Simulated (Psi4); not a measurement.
The Psi4 input:
```
memory 2 GB

molecule mol {
0 1
C    -0.023980   -0.009884    0.852919
C     0.014152   -0.642536   -0.506755
C     0.013921    0.654107   -0.491735
H     0.865702   -0.016920    1.474061
H    -0.947157   -0.016654    1.423095
H     0.028731   -1.565950   -1.030141
H     0.028167    1.589403   -0.993590
}

set {
  basis cc-pvdz
  reference rhf
  freeze_core true
}

energy('dlpno-mp2')
print_variables()
```

Question: What does this run give for the nuclear repulsion energy, total energy, number of basis functions?

Answer: 
```
Quantity                          Value
-------------------------  ------------
nuclear repulsion energy     64.1102 Eh
total energy               -116.2320 Eh
number of basis functions            62
```
